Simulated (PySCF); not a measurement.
Stepwise substitution at one centre (In OCH3-C2H5). Gas-phase values, no solvent. One relaxed conformer stands for each flexible species; it need not be the lowest. Strings in code marks are SMILES.

Calculation: TPSSh-D3(BJ)/def2-TZVP // CAM-B3LYP-D3(BJ)/def2-SVP run with PySCF. Delta-SCF ions had no search for a lower state. 

| species | LUMO (eV) | vertical ionisation energy (Delta-SCF) (eV) |
|---|---|---|
| 0 of 3 OCH3 replaced by C2H5 (`C[O][In]([O]C)[O]C`) | -2.26 | 8.96 |
| 1 of 3 OCH3 replaced by C2H5 (`C[CH2][In]([O]C)[O]C`) | -1.33 | – |
| 2 of 3 OCH3 replaced by C2H5 | -1.11 | 8.18 |
| 3 of 3 OCH3 replaced by C2H5 (`C[CH2][In]([CH2]C)[CH2]C`) | -1.17 | 7.93 |
